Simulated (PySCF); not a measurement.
Species: (H2Ga-mu-NCS)2, C2H4Ga2N2S2.
Geometry (PBE0-D3(BJ)/def2-SVP, Å), atoms numbered from 1 in this order:
```
atom  x, y, z in Å
Ga1   -0.9923   -1.0024    0.5988
H2    -2.0567   -0.3575    1.5359
H3    -0.7642   -2.4798    0.1597
N4    -0.8119    0.1821   -1.0591
C5    -1.5482    0.3579   -2.0091
S6    -2.4922    0.5874   -3.2353
Ga7    1.0163    0.9763   -0.5957
H8     2.0755    0.3211   -1.5319
H9     0.7981    2.4577   -0.1652
N10    0.8312   -0.1984    1.0674
C11    1.5606   -0.3594    2.0254
S12    2.4992   -0.5680    3.2599
```

Probes without a nucleus sit at each ring's centroid and 1 Å off its mean plane on both sides; NICS is minus the shielding there, NICSzz its component along the normal. Level: GIAO B3LYP/pcSseg-1 (pcSseg-2 on Ga) (PySCF, non-relativistic, gas phase) on the PBE0-D3(BJ)/def2-SVP geometry, one conformer. Spin–orbit coupling is left out although an atom past zinc is present.

Ring bond lengths (Å): Ga1–N4 2.045, N4–Ga7 2.046, Ga7–N10 2.045, N10–Ga1 2.047.

Question: Give the NICS values of each ring in ppm.

Answer: 
| ring | type | NICS(0) | NICS(1), two faces | NICS(1)zz, two faces | rms pucker (Å) | centre to ring atoms, mean (Å) |
| --- | --- | --- | --- | --- | --- | --- |
| Ga1–N4–Ga7–N10 | 4-membered ring with 2 Ga and 2 N | -9.6 | -2.5 / -2.5 | 2.4 / 2.3 | 0.00 | 1.44 |

Question: What do they say, and how far can they be read as aromaticity?

Answer: 
- Ga1–N4–Ga7–N10: mean NICS(1)zz 2.3 ppm, near zero. Ga1, Ga7 have four or more neighbours, and the NICS criterion for π rings isn't applied. NICS(0) lies 7 ppm below the mean NICS(1).

Question: What are the shieldings of the ring atoms and their hydrogens in the same run (means over atoms taken as equivalent)?

Answer: 
```csv
atoms,environment,σ isotropic (ppm)
Ga1 (×2),gallium bonded to 2 N and 2 H,1499.1
H2 (×4),hydrogen on gallium,26.33
N4 (×2),nitrogen bonded to C and 2 Ga,126.0
```

Question: How do the values depend on the level or the medium?

Answer: 
```json
{"level": "B3LYP/pcSseg-1 (pcSseg-2 on Ga), gas", "NICS(0), Ga1–N4–Ga7–N10": "-9.6", "mean NICS(1)zz, Ga1–N4–Ga7–N10": "2.3"}
{"level": "PBE/pcSseg-1 (pcSseg-2 on Ga), gas", "NICS(0), Ga1–N4–Ga7–N10": "-9.9", "mean NICS(1)zz, Ga1–N4–Ga7–N10": "2.3"}
{"level": "PBE0/pcSseg-1 (pcSseg-2 on Ga), gas", "NICS(0), Ga1–N4–Ga7–N10": "-9.7", "mean NICS(1)zz, Ga1–N4–Ga7–N10": "2.3"}
```

The geometry is the same throughout.

On Intel Xeon 6975P-C, one thread, shared host with 192 logical CPUs at a one-minute load of 100, this took 44 s wall and 1.5 GiB of memory at its peak. This is the whole shielding run at B3LYP/pcSseg-1 (pcSseg-2 on Ga), SCF included.
